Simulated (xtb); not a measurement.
Cl₆W, singlet, at a GFN2-xTB geometry (such geometries of metal compounds can be far from the true shape). Base run: GFN1-xTB (xtb).

Input for xtb:
```
$ xtb mol.xyz --gfn 1 --chrg 0 --uhf 0 --json

# file mol.xyz
7

W      0.00000000     0.00000000    -0.00000000
Cl     2.02226489     0.85548730    -0.65573385
Cl     0.66207550     0.11426121     2.19089048
Cl    -0.66207550    -0.11426121    -2.19089048
Cl    -2.02226489    -0.85548730     0.65573385
Cl    -0.85058887     2.12284868     0.14633082
Cl     0.85058887    -2.12284868    -0.14633082
```

Variants of this job, named by their change:

| change | ΔE vs base (eV) | SCF cycles |
|---|---|---|
| base | 0.00 | 8 |
| charge = 1; multiplicity = 4 | 18.66 | 8 |
| charge = 0; multiplicity = 3 | 3.05 | 8 |
| charge = 0; multiplicity = 5 | 6.56 | 7 |
| charge = 1; multiplicity = 2 | 15.76 | 8 |
| charge = 2; multiplicity = 1 | 35.74 | 8 |
| charge = -1; multiplicity = 2 | -8.46 | 8 |

All states are at the same geometry, so the differences are vertical. In GFN-xTB differences between charges lack an empirical shift and aren't ionisation energies, and spin states lack spin polarisation.
